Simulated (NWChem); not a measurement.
```json
[
 {"": "A", "SMILES": "C[O][Ge][OH]", "formula": "CH4GeO2, singlet", "geometry optimised at": "PBE0/def2-SVP"},
 {"": "B", "SMILES": "[O]=[W]([OH])(=[S])[Cl]", "formula": "WHSO2Cl", "geometry optimised at": "PBE0/def2-SVP"},
 {"": "C", "SMILES": "[BeH][SH]", "formula": "BeH2S", "geometry optimised at": "PBE0/def2-SVP"},
 {"": "D", "SMILES": "[OH][Nb]([OH])([F])=[S]", "formula": "NbH2SO2F", "geometry optimised at": "PBE0/def2-SVP"}
]
```

**Question.** Rank by dipole moment, lowest first, as NWChem gives it at TPSS/def2-SVP; def2 core potentials past Kr. Flexible species stand in one conformer each, which need not be the lowest.

**Answer.** C (0.91 D), A (1.83 D), D (2.54 D), B (3.12 D)
